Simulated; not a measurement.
Values are calculated unless marked as measured or tabulated.
Species: Hs VI. Configuration: [Rn] 5f14 6d3. Code: a radial shooting solver on a logarithmic mesh with Libxc functionals. Model: Dirac Kohn-Sham, PBEsol, spin-unpolarised, spherical densities, finite nucleus; open shells fill j = l - 1/2 first; Fermi nuclear charge, rms radius 5.97 fm (estimated from 0.836 A^(1/3) + 0.57 fm).

Unscreened Slater integrals over Kohn-Sham orbitals (hartree). Large and small components are both included. Empty in this configuration: 6d5/2.

integral,value
"F0(6d3/2,6d3/2)",0.54297
"F2(6d3/2,6d3/2)",0.29614
"F0(6d3/2,6p3/2)",0.59700
"F2(6d3/2,6p3/2)",0.31291
"G1(6d3/2,6p3/2)",0.37800
"G3(6d3/2,6p3/2)",0.23899
"F0(6d3/2,5f7/2)",0.66285
"F2(6d3/2,5f7/2)",0.21887
"G3(6d3/2,5f7/2)",0.077706
"G5(6d3/2,5f7/2)",0.061599
"F0(6d3/2,5f5/2)",0.66515
"F2(6d3/2,5f5/2)",0.21408
"G1(6d3/2,5f5/2)",0.083725
"G3(6d3/2,5f5/2)",0.072899
"F0(6d3/2,6d5/2)",0.53041
"F2(6d3/2,6d5/2)",0.28892
"G2(6d3/2,6d5/2)",0.28772
"G4(6d3/2,6d5/2)",0.19555
"F0(6p3/2,6p3/2)",0.67852
"F2(6p3/2,6p3/2)",0.37403
"F0(6p3/2,5f7/2)",0.79470
"F2(6p3/2,5f7/2)",0.31937
"G2(6p3/2,5f7/2)",0.15713
"G4(6p3/2,5f7/2)",0.12450
"F0(6p3/2,5f5/2)",0.79872
"F2(6p3/2,5f5/2)",0.31438
"G2(6p3/2,5f5/2)",0.14763
"G4(6p3/2,5f5/2)",0.11816
"F0(6p3/2,6d5/2)",0.57904
"F2(6p3/2,6d5/2)",0.29688
"G1(6p3/2,6d5/2)",0.34464
"G3(6p3/2,6d5/2)",0.21853
"F0(5f7/2,5f7/2)",1.1169
"F2(5f7/2,5f7/2)",0.56606
"F4(5f7/2,5f7/2)",0.37553
"F6(5f7/2,5f7/2)",0.27825
"F0(5f7/2,5f5/2)",1.1304
"F2(5f7/2,5f5/2)",0.57265
"F4(5f7/2,5f5/2)",0.37996
"G2(5f7/2,5f5/2)",0.57114
"G4(5f7/2,5f5/2)",0.37914
"G6(5f7/2,5f5/2)",0.28100
"F0(5f7/2,6d5/2)",0.63702
"F2(5f7/2,6d5/2)",0.20036
"F4(5f7/2,6d5/2)",0.10224
"G1(5f7/2,6d5/2)",0.075141
"G3(5f7/2,6d5/2)",0.066378
"G5(5f7/2,6d5/2)",0.053177
"F0(5f5/2,5f5/2)",1.1445
"F2(5f5/2,5f5/2)",0.58002
"F4(5f5/2,5f5/2)",0.38509
"F0(5f5/2,6d5/2)",0.63907
"F2(5f5/2,6d5/2)",0.19579
"F4(5f5/2,6d5/2)",0.098600
"G1(5f5/2,6d5/2)",0.069030
"G3(5f5/2,6d5/2)",0.062225
"G5(5f5/2,6d5/2)",0.050176
"F0(6d5/2,6d5/2)",0.51896
"F2(6d5/2,6d5/2)",0.28361
"F4(6d5/2,6d5/2)",0.19272

Time and hardware: the calculation behind this took 0.17 s of wall time on one thread (processor not recorded).
